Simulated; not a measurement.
Consider the germylene loss: `[GeH3][Al]1[CH2][SiH2]1` → `[CH2]1[AlH][SiH2]1` + `[GeH2]`.

Gas-phase electronic energies from the program, PBE0-D4/def2-TZVP geometries. CBS: MP2 limit from def2 TZ/QZ plus the TZ coupled-cluster correction, frozen cores. DFT in def2-TZVPP. For Ge outer-core shells are correlated without core-valence functions, which leaves a few kJ/mol of doubt a bond. Scalar relativity is left out up to krypton.

Task: Is it downhill or uphill in electronic energy at CCSD(T)/CBS, and by how much? (Estimate.)

Result: Computed: Uphill: ΔE = +2.19 eV.

Task: What do these levels give: PBE0-D4, ωB97X-V, PBE, PBE0, HF/def2-QZVPP, MP2/CBS(def2)? (Best estimate.)

Result: Computed: PBE0-D4 2.30, ωB97X-V 2.18, PBE 2.18, PBE0 2.25, HF/def2-QZVPP 1.79, MP2/CBS(def2) 2.32 eV.

Largest T1 diagnostic among the species: 0.013.

From PBE to PBE0 (25 % exact exchange), in def2-TZVPP and without D4, ΔE moves by +0.07 eV. The D4 term adds +0.09 eV with B3LYP and +0.05 eV with PBE0; it sums over pairs of atoms, weighted by their polarisabilities, and B3LYP, whose exchange is more repulsive, gets the larger term. In def2-TZVPP, CCSD(T) changes the Hartree–Fock value by +0.42 eV (the triples alone add +0.07 eV) and MP2 changes it by +0.55 eV.

B3LYP here is the variant with VWN-RPA as its local correlation; programs differ in this.

Wall times of runs on species here (3 to 11 atoms): PBE0-D4/def2-TZVPP single point (3 runs), 0.55 to 4.5 s each on 2 to 4 threads; PBE0-D4/def2-TZVP vibrational analysis (2 runs), 3 to 74 s each on 2 threads. The processor was Arm Neoverse V1 (where recorded). Some hosts were shared with other jobs. The program was a development build.
